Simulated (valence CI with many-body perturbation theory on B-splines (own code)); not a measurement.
From CI to CI+MBPT in Fl100+

Computed by configuration interaction combined with many-body perturbation theory (CI+MBPT): four valence electrons over a frozen Dirac-Fock core [Ne], a basis of 11 s, 11 p, 9 d, 7 f, 5 g, 2 h, 1 i functions for each j, with the one-electron correlation potential Σ1, the two-electron term Σ2, the three-electron term Σ3, Breit, model QED; selected CI, second order for the rest (own B-spline code, finite nucleus).

No measured spectrum was set against this ion. As an estimate, large intervals hold to a few tenths of a per cent, small ones and those within an open d or f shell to about a per cent. The start configuration was taken from a lighter ion of the sequence.

Each rung adds one term. CI alone is the Dirac-Coulomb CI over the frozen core; QED comes last and gives the full result, which names the levels. Energies are above (3s^2 3p1/2^2) J=0 on the same rung, in × 10³ cm⁻¹.

Levels are named by their leading jj configuration (3d3/2^4 stands for four electrons in 3d with j = 3/2), which in mixed levels can hold well under half, so a name can repeat and another be missing. Letters in brackets count levels of one name in rising energy.

| Level | CI alone | Σ1 | Σ2 | Σ3 | Breit | QED | Full |
| --- | --- | --- | --- | --- | --- | --- | --- |
| (3s^2 3p1/2 3p3/2) J=1 | 26987 | +6.72 | +4.91 | -0.25 | -307.67 | -5.47 | 26685 |
| (3s^2 3p1/2 3p3/2) J=2 | 27106 | +6.71 | +4.49 | -0.46 | -324.50 | -5.60 | 26787 |
| (3s 3p1/2^2 3p3/2) J=2 | 29659 | +2.24 | +3.00 | +0.59 | -132.65 | -160.41 | 29372 |
| (3s 3p1/2^2 3p3/2) J=1 | 29969 | +2.43 | +1.35 | -0.17 | -164.83 | -133.79 | 29674 |
| (3s^2 3p1/2 3d3/2) J=2 | 30141 | +3.09 | +2.27 | -1.75 | -321.22 | -65.78 | 29757 |
| (3s^2 3p1/2 3d3/2) J=1 | 30888 | +2.91 | -5.81 | -2.52 | -254.67 | -92.77 | 30535 |
| (3s 3p1/2^2 3d3/2) J=1 | 32854 | -1.39 | -0.22 | -1.35 | -104.03 | -220.82 | 32526 |
| (3s 3p1/2^2 3d3/2) J=2 | 32987 | -1.39 | -0.49 | -1.70 | -119.44 | -220.66 | 32643 |
| (3s^2 3p1/2 3d5/2) J=2 | 35251 | +6.91 | -0.26 | -2.56 | -386.62 | -53.61 | 34815 |
| (3s^2 3p1/2 3d5/2) J=3 | 35321 | +6.93 | +0.56 | -2.79 | -414.84 | -53.20 | 34857 |
| (3s 3p1/2^2 3d5/2) J=3 | 37938 | +2.42 | -2.14 | -2.14 | -211.80 | -211.43 | 37513 |
| (3s 3p1/2^2 3d5/2) J=2 | 38148 | +2.41 | -2.24 | -2.78 | -196.87 | -211.55 | 37737 |
| (3s^2 3p3/2^2) J=2 | 54234 | +13.39 | +8.97 | -0.75 | -608.77 | -13.06 | 53633 |
| (3s^2 3p3/2^2) J=0 | 54499 | +13.39 | +8.49 | -1.00 | -587.55 | -13.34 | 53919 |
| (3s 3p1/2 3p3/2^2) J=2 [a] | 56463 | +8.98 | +9.75 | +0.32 | -432.67 | -163.52 | 55886 |
| (3s 3p1/2 3p3/2^2) J=3 | 56779 | +8.98 | +7.67 | +0.03 | -465.85 | -165.21 | 56164 |
| (3s 3p1/2 3p3/2^2) J=0 | 56838 | +9.08 | +9.24 | -0.14 | -436.47 | -148.05 | 56271 |
| (3s 3p1/2 3p3/2^2) J=2 [b] | 57068 | +9.20 | +6.04 | -0.53 | -500.50 | -131.48 | 56450 |
| (3s 3p1/2 3p3/2^2) J=1 [a] | 57099 | +9.12 | +6.11 | -0.49 | -476.64 | -138.88 | 56498 |
| (3s 3p1/2 3p3/2^2) J=1 [b] | 57288 | +8.96 | +3.24 | -0.38 | -423.74 | -169.22 | 56706 |
| (3s^2 3p3/2 3d3/2) J=3 | 57708 | +9.78 | +3.05 | -2.25 | -623.68 | -74.15 | 57021 |
| (3s^2 3p3/2 3d3/2) J=1 | 57841 | +9.62 | +0.26 | -1.97 | -552.85 | -101.85 | 57194 |
| (3s^2 3p3/2 3d3/2) J=0 | 57832 | +9.67 | +1.34 | -2.04 | -552.34 | -92.02 | 57197 |
| (3s^2 3p3/2 3d3/2) J=2 | 57856 | +9.50 | -0.90 | -1.99 | -541.42 | -114.55 | 57207 |
| (3s 3p1/2 3p3/2 3d3/2) J=2 [a] | 59432 | +5.24 | +8.06 | -0.48 | -405.07 | -232.28 | 58807 |
| (3s 3p1/2 3p3/2 3d3/2) J=0 | 59488 | +5.31 | +8.45 | -0.65 | -393.48 | -228.36 | 58879 |
| (3s 3p1/2 3p3/2 3d3/2) J=1 [a] | 59535 | +5.32 | +7.54 | -0.90 | -414.82 | -226.90 | 58905 |
| (3s 3p1/2 3p3/2 3d3/2) J=3 [a] | 59648 | +5.33 | +7.10 | -1.05 | -449.02 | -226.73 | 58984 |
| (3s 3p1/2 3p3/2 3d3/2) J=4 | 59927 | +5.34 | +6.02 | -1.41 | -482.46 | -226.62 | 59228 |
| (3p1/2^2 3p3/2^2) J=2 | 59839 | +4.92 | +2.76 | -0.32 | -336.52 | -275.24 | 59235 |
| (3s 3p1/2 3p3/2 3d3/2) J=2 [b] | 60077 | +5.42 | +3.74 | -1.48 | -462.74 | -212.09 | 59410 |

The middle columns are the shifts that each term adds.

(1) How does the ionisation energy move along the ladder, and which term matters most?

Answers

(1) CI alone 20408, + Σ1 20410, + Σ2 20411, + Σ3 20411, + Breit 20351, + QED 20344 eV. The largest step is Breit, -60 eV.

Run time: the run behind this took 3.3 min of wall time on one thread of Arm Neoverse V2. The host was shared with other jobs.
